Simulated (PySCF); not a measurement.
Isomers of C7H12. Computed with PBE0-D3(BJ)/def2-SVP geometry optimisation, gas phase in PySCF. One conformer each; no zero-point energy, no entropy. No frequencies were run at this level. Point groups hold within 0.08 Å.

Task: Order them by energy at this level, lowest first, and give relative energies in kcal/mol.
A. 4,4-dimethyl-2-pentyne (`CC#CC(C)(C)C`)
B. `[CH2:1]=[C:2]([CH3:3])/[C:4]([CH3:5])=[CH:6]/[CH3:7]` with C1–C2–C4–C5 0°
C. `C1C[C@H]2CC[C@@H]1C2`
D. `[CH:1]#[C:2][C@@H:3]([CH3:4])[CH:5]([CH3:6])[CH3:7]` with C2–C3–C5–C6 63°
E. `[CH3:1][CH:2]=[C:3]1[CH2:4][CH2:5][CH2:6][CH2:7]1` with C2–C3–C4–C5 163°, C3–C4–C5–C6 34°, C4–C5–C6–C7 -40°, C5–C6–C7–C3 30° (ethylidenecyclopentane)
F. `[CH:1]#[C:2][CH2:3][CH2:4][CH:5]([CH3:6])[CH3:7]` with C2–C3–C4–C5 57°, C3–C4–C5–C6 -177° (5-methyl-1-hexyne)

Result: C (0.0), E (13.5), B (30.0), A (44.2), D (50.6), F (50.9).

As drawn, the highest has a C≡C bond, which the lowest lacks. Neighbours under 2.5 kcal/mol apart (C#C[C@@H](C)C(C)C and C#CCCC(C)C) can change places with a better method, another conformer or zero-point energy.

```tsv
SMILES	E (Eh)	E rel (kcal/mol)	dipole (D)	point group	A, B, C (MHz)
C1C[C@H]2CC[C@@H]1C2	-273.46398	0.0	0.07	C2v	3726, 3234, 2796
CC=C1CCCC1	-273.44246	13.5	0.22	C1	5770, 1748, 1422
C=C(C)/C(C)=C/C	-273.41621	30.0	0.59	near Cs	4170, 1859, 1318
CC#CC(C)(C)C	-273.39352	44.2	0.19	near C3v	4428, 1360, 1360
C#C[C@@H](C)C(C)C	-273.38342	50.6	0.65	C1	2958, 2188, 1716
C#CCCC(C)C	-273.38285	50.9	0.59	C1	4360, 1425, 1397
```

Time and hardware: 6 timed runs behind this (PBE0-D3(BJ)/def2-SVP geometry optimisation; inputs of 19 atoms) took 43 to 88 s of wall time each (median 53 s), on one thread of various AMD EPYC, Arm Neoverse and Intel Xeon processors (where recorded). Some hosts were shared with other jobs, which can slow a run.
